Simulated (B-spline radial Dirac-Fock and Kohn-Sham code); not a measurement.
# Radiative decay of the 3p3/2 hole in Pu

System: neutral plutonium, configuration [Rn] 5f5 7s2 7p1 (an excited configuration).

Input of the calculation (task.json; shells as n, l, electrons):

```json
{"items": [{
  "Z": 94,
  "q": 0,
  "cfg": [[1, 0, 2], [2, 0, 2], [2, 1, 6], [3, 0, 2], [3, 1, 6], [3, 2, 10], [4, 0, 2], [4, 1, 6], [4, 2, 10], [4, 3, 14], [5, 0, 2], [5, 1, 6], [5, 2, 10], [5, 3, 5], [6, 0, 2], [6, 1, 6], [7, 0, 2], [7, 1, 1]],
  "A": 244,
  "rrms": 5.8948,
  "do": ["binding", "quiet", "decay"],
  "holes": ["K", "L1", "L2", "L3", "M1", "M2", "M3", "M4", "M5", "N1", "N2", "N3", "N4", "N5", "N6", "N7"]
}]}
```

Command: `python xray_run.py task.json out`

Level of theory: a relativistic independent-particle model: LDA orbitals of the hole state, radiative multipoles to third order, Auger rates from the Coulomb interaction with a continuum orbital, Dirac-Fock energies; a radial atomic solver.

| line | multipole | energy (eV) | rate (s⁻¹) | share (%) |
| --- | --- | --- | --- | --- |
| M3-M4 | E1 | 599.8 | 2.56e+11 | 0.106 |
| M3-M5 | E1 | 794.5 | 5.73e+12 | 2.36 |
| M3-N1 | E1 | 3007.2 | 3.73e+13 | 15.4 |
| M3-N2 | E2 | 3181.6 | 1.30e+11 | 0.0538 |
| M3-N3 | E2 | 3443.2 | 1.10e+11 | 0.0455 |
| M3-N4 | E1 | 3720.7 | 1.77e+13 | 7.32 |
| Mγ | E1 | 3768.5 | 1.32e+14 | 54.7 |
| M3-N6 | E2 | 4135.6 | 3.37e+11 | 0.139 |
| M3-N7 | E2 | 4147.8 | 2.00e+12 | 0.826 |
| M3-O1 | E1 | 4216.6 | 9.65e+12 | 3.98 |
| M3-O4 | E1 | 4456.9 | 3.96e+12 | 1.63 |
| M3-O5 | E1 | 4466.3 | 3.02e+13 | 12.5 |
| M3-P1 | E1 | 4522.4 | 2.01e+12 | 0.828 |
| M3-O7 | E2 | 4574.6 | 5.80e+10 | 0.0239 |
| M3-Q1 | E1 | 4578.0 | 2.99e+11 | 0.123 |

The listed lines hold 100.0 % of the radiative rate. The radiative width is 0.160 eV in the length form and 0.159 eV in the velocity form; the two differ because the transition energies are not eigenvalue differences of the potential that gave the orbitals.
